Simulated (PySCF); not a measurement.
Problem. Write Cartesian coordinates for `CC#CC#CB` as optimised with PBE0-D3(BJ)/def2-SVP.

Solution. 
```
atom  x, y, z in Å
B1    -2.6565    0.4929    2.5534
C2    -1.5814    0.3094    1.5272
C3    -0.6962    0.1577    0.6830
C4     0.2813   -0.0110   -0.2503
C5     1.1575   -0.1618   -1.0875
C6     2.1936   -0.3480   -2.0797
H7    -2.5752    1.3856    3.3634
H8    -3.6078   -0.2518    2.5735
H9     2.7553   -1.2745   -1.8797
H10    1.7591   -0.4334   -3.0885
H11    2.9076    0.4906   -2.0811
```

Orientation and origin are arbitrary. Atoms count from 1 in this order. The 4 C–C bonds span 1.221 Å (C4≡C5, drawn triple) to 1.447 Å (C5–C6, drawn single), a spread of 0.226 Å. B1 (three-coordinate boron) is planar (angles 120.1°, 120.1° and 119.8°, sum 360.0°, 0.00 Å off the plane of its three neighbours). The 6 heavy atoms lie on one line within 0.05 Å.

Bonds between heavy atoms (Å): B1–C2 1.497, C2≡C3 1.233, C3–C4 1.362, C4≡C5 1.221, C5–C6 1.447.

Method used: PBE0-D3(BJ)/def2-SVP geometry optimisation, gas phase (PySCF).

Point group: near Cs, missed by 0.21 Å at most; the miss may be what the optimiser left on a soft mode. PBE0-D3(BJ)/def2-SVP frequencies: not computed here.

Time: 27 s wall; peak memory 0.43 GiB. Hardware: one thread of an Arm Neoverse V1, shared host with 32 logical CPUs at a one-minute load of 27. That covers the optimisation of the geometry.
